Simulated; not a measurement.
Species: the actinium ion Ac2+. Configuration: [Rn] 7s1.

Method: Dirac Kohn-Sham, PBEsol, spin-unpolarised, spherical densities, finite nucleus; Fermi nuclear charge, rms radius 5.6697 fm; computed with a radial shooting solver on a logarithmic mesh with Libxc functionals.

Energy parts (hartree):
part                       energy
total                 -25766.3613
kinetic                30990.0574
electron-nucleus      -65953.5589
Hartree                 9640.5665
exchange-correlation    -443.4262

Orbitals (lengths in bohr, moments of r in powers of bohr):
orbital  occ.  eigenvalue (hartree)      <r^2>      <r>   <1/r>
1s1/2       2             -3922.494  0.0002876  0.01434   115.6
2s1/2       2             -723.8655   0.004259  0.05947   29.02
2p1/2       2             -697.8903   0.002952  0.04833   29.00
2p3/2       4             -578.5370   0.004121  0.05815   21.93
3s1/2       2             -180.8596    0.02754   0.1547   10.59
3p1/2       2             -168.9253    0.02480   0.1455   10.51
3p3/2       4             -141.6760    0.03098   0.1633   8.647
3d3/2       4             -122.3074    0.02335   0.1411   8.551
3d5/2       6             -116.6826    0.02501   0.1463   8.162
4s1/2       2             -45.30054     0.1289   0.3377   4.534
4p1/2       2             -39.95695     0.1291   0.3366   4.427
4p3/2       4             -32.97319     0.1576   0.3725   3.784
4d3/2       4             -24.33075     0.1588   0.3710   3.600
4d5/2       6             -23.03558     0.1681   0.3820   3.463
4f5/2       6             -11.70658     0.1666   0.3761   3.180
4f7/2       8             -11.38035     0.1714   0.3817   3.129
5s1/2       2             -10.11982     0.5717   0.7150   1.982
5p1/2       2              -8.10311     0.6282   0.7478   1.870
5p3/2       4              -6.53249     0.7699   0.8280   1.634
5d3/2       4              -3.58294      1.015   0.9448   1.403
5d5/2       6              -3.35558      1.080   0.9744   1.353
6s1/2       2              -1.99647      2.843    1.596  0.8285
6p1/2       2              -1.43183      3.587    1.789  0.7314
6p3/2       4              -1.17672      4.517    2.007  0.6403
7s1/2       1              -0.53809      15.15    3.693  0.3440

The highest occupied level is 7s1/2 at -14.642 eV. The electron density at the nucleus is 4.839e+06 e/bohr^3. The density falls to 0.001 e/bohr^3 at r = 4.53 bohr. Summed over all electrons, <r^2> = 67.77 bohr^2, which gives a Langevin (diamagnetic) susceptibility term of -53.7 x 10^-6 cm^3/mol.

Run time: the calculation behind this took 0.24 s of wall time on one thread (processor not recorded).
